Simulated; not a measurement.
Results of a calculation; reference values are marked as such.
Exchange energies: the exact (Fock) value of the Kohn-Sham orbitals and density-functional approximations, as 100 (|E| - |E exact|)/|E exact|, negative where the magnitude is too small. Species: Rf2+ [Rn] 5f14 7s2; Al+ [Ne] 3s2; W6+ [Xe] 4f14. Code: a radial shooting solver on a logarithmic mesh with Libxc functionals. Model: non-relativistic Kohn-Sham, exchange-only B88, spin-polarised, spherical densities, point nucleus. Every spin shell is full or empty, so the densities are truly spherical. Functionals are evaluated on that one density, not self-consistently.

exact (hartree): Rf2+ -527.408; Al+ -17.8472; W6+ -300.704
LDA: Rf2+ -3.35; Al+ -8.41; W6+ -3.85
PBEsol: Rf2+ -1.59; Al+ -3.57; W6+ -1.74
PW91: Rf2+ +0.06; Al+ 0.00; W6+ +0.17
WC: Rf2+ -0.53; Al+ -1.60; W6+ -0.53
AM05: Rf2+ -3.19; Al+ -7.26; W6+ -3.63
G96: Rf2+ +0.50; Al+ +0.16; W6+ +0.58
revTPSS: Rf2+ -0.86; Al+ -0.25; W6+ -0.79
r2SCAN: Rf2+ -0.22; Al+ +0.09; W6+ -0.07
TASK: Rf2+ -1.63; Al+ -2.99; W6+ -1.79
MVS: Rf2+ +0.04; Al+ -0.18; W6+ +0.15

Run times: 3 timed runs behind this took 0.18 to 0.52 s of wall time each, on one thread (processor not recorded).
